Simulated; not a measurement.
Species: Es LXXX. Configuration: [Ar] 3d2 (the NIST ground configuration).

Method: scalar-relativistic Kohn-Sham, SCAN, spin-polarised, spherical densities, finite nucleus; open shells are filled with parallel spins first (spin-orbit coupling, left out, can overturn this in heavy ions); meta-GGA in the generalised Kohn-Sham scheme; Fermi nuclear charge, rms radius 5.85 fm (estimated from 0.836 A^(1/3) + 0.57 fm); computed with a radial shooting solver on a logarithmic mesh with Libxc functionals.

Energy parts (eV):
| part | energy |
|---|---|
| total | -710463.75 |
| kinetic | 902320.85 |
| electron-nucleus | -1672624.40 |
| Hartree | 67477.62 |
| exchange-correlation | -7637.83 |

Orbitals (lengths in bohr, moments of r in powers of bohr; <r^-3> diverges for s and p1/2):
| orbital | occ. | eigenvalue (eV) | <r> | <1/r> | <r^4> | <r^-3> |
|---|---|---|---|---|---|---|
| 1s up | 1 | -146060.1 | 0.01219 | 140.9 | 1.311e-07 | - |
| 1s down | 1 | -146059.6 | 0.01219 | 140.9 | 1.311e-07 | - |
| 2s up | 1 | -33583.25 | 0.05084 | 33.48 | 0.00001675 | - |
| 2s down | 1 | -33563.17 | 0.05081 | 33.51 | 0.00001672 | - |
| 2p up | 3 | -28426.97 | 0.04832 | 26.73 | 0.00001632 | 66280 |
| 2p down | 3 | -28409.14 | 0.04829 | 26.75 | 0.00001628 | 66370 |
| 3s up | 1 | -12989.40 | 0.1263 | 12.88 | 0.0004936 | - |
| 3s down | 1 | -12963.51 | 0.1264 | 12.86 | 0.0004956 | - |
| 3p up | 3 | -11524.28 | 0.1299 | 11.02 | 0.0005828 | 18780 |
| 3p down | 3 | -11499.70 | 0.1300 | 11.00 | 0.0005854 | 18700 |
| 3d up | 2 | -10561.74 | 0.1167 | 10.13 | 0.0004107 | 1989 |

The highest occupied level is 3d up at -10561.7 eV. The spin density at the nucleus is -246 e/bohr^3 (1s -60, 2s -1018, 3s 832). Summed over all electrons, <r^2> = 0.2091 bohr^2, which gives a Langevin (diamagnetic) susceptibility term of -0.166 x 10^-6 cm^3/mol.

Empty levels of this run are not shown, since the potential may be unsettled where no density lies.

The calculation behind this took 0.18 s on one thread (processor not recorded).
